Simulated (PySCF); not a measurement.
r2SCAN0 on Fr⁻ (francium, charge -1), [Rn] 7s2, closed-shell 1S. Calculation: PySCF 2.14, in aug-cc-pwCVTZ-X2C with one added diffuse shell each of s, p, d, f type (13s12p10d6f, 141 functions); the spin-free X2C one-electron Hamiltonian (Gaussian nucleus).

```
cycle= 1 E= -24262.3716999616  delta_E= -0.00464  |g|= 0.0193  |ddm|= 0.842
cycle= 2 E= -24262.3719370365  delta_E= -0.000237  |g|= 0.0149  |ddm|= 0.137
cycle= 3 E= -24262.3720384188  delta_E= -0.000101  |g|= 0.00166  |ddm|= 0.0523
cycle= 4 E= -24262.3720398516  delta_E= -1.43e-06  |g|= 0.000207  |ddm|= 0.0116
cycle= 5 E= -24262.3720400603  delta_E= -2.09e-07  |g|= 3.4e-05  |ddm|= 0.00992
cycle= 6 E= -24262.3720400849  delta_E= -2.46e-08  |g|= 1.02e-05  |ddm|= 0.00456
cycle= 7 E= -24262.3720400873  delta_E= -2.34e-09  |g|= 7.7e-07  |ddm|= 0.00189
cycle= 8 E= -24262.3720400873  delta_E= -6.91e-11  |g|= 6.8e-08  |ddm|= 8.95e-05
converged SCF energy = -24262.3720400873  <S^2> = -5.6843419e-14  2S+1 = 1
```

Highest occupied orbital energy: 0.311 eV; ⟨L²⟩ = 0.00; populations by l: s 14.00, p 30.00, d 30.00, f 14.00.

(1) Can this result be used?

## Answers

(1) With care. Self-consistency was reached. Spin-orbit coupling, which splits the p, d and f shells strongly at this Z, is absent. At r2SCAN0 the highest occupied level has a positive energy, so only the finite basis holds that electron; in a semilocal or global hybrid functional this comes from self-interaction and does not mean that the real anion is unbound.

The PySCF run behind this took 16 s (wall time) on 2 threads of Arm Neoverse V1. The host was shared with other jobs. Work shared with other runs, such as the integrals, isn't counted.
